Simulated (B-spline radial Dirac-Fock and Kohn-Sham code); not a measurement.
# EELS cross sections of the Ra N6 (4f5/2) edge

System: the free radium atom, [Rn] 7s2. Calculated with a radial atomic solver, using the first Born approximation with generalised oscillator strengths from a Dirac-Hartree-Slater potential (longitudinal and transverse terms; continuum final states only, so no white lines or fine structure). The edge is taken at 299.0 eV (tabulated value).

The run's input, task.json:

```json
{"items": [{
  "Z": 88,
  "q": 0,
  "cfg": [[1, 0, 2], [2, 0, 2], [2, 1, 6], [3, 0, 2], [3, 1, 6], [3, 2, 10], [4, 0, 2], [4, 1, 6], [4, 2, 10], [4, 3, 14], [5, 0, 2], [5, 1, 6], [5, 2, 10], [6, 0, 2], [6, 1, 6], [7, 0, 2]],
  "A": 226,
  "rrms": 5.7211,
  "do": "eels",
  "beams": [[80, 5], [80, 10], [80, 20], [80, 50], [100, 20], [100, 50], [120, 5], [120, 20], [120, 100], [200, 5], [200, 50], [300, 5], [300, 20], [300, 50]],
  "edges": {"N6": 299.0}
}]}
```

Run with: `python xray2_run.py task.json out`

Partial cross sections σ(β, Δ) in barn, integrated over a window Δ above the edge and up to the collection semi-angle β, for parallel illumination:

```tsv
E₀ (kV)	β (mrad)	Δ = 25 eV	Δ = 50 eV	Δ = 100 eV	Δ = 200 eV	Δ = 300 eV
80	5	146	402	1920	6430	9540
80	10	268	711	3360	11700	17900
80	20	477	1150	4920	17200	27000
80	50	945	1980	6830	22600	35900
100	20	455	1080	4550	15900	25100
100	50	849	1770	6070	20000	31900
120	5	148	409	1990	6860	10400
120	20	440	1030	4280	15000	23600
120	100	?	?	?	?	?
200	5	148	407	2000	7070	10900
200	50	602	1260	4310	14200	22800
300	5	151	411	2010	7200	11300
300	20	396	872	3300	11400	18200
300	50	503	1060	3670	12200	19500
```

Question: Give the row for 120 kV and 100 mrad.

Answer: 844 b for 25 eV, 1740 b for 50 eV, 5760 b for 100 eV, 18700 b for 200 eV, 29800 b for 300 eV.
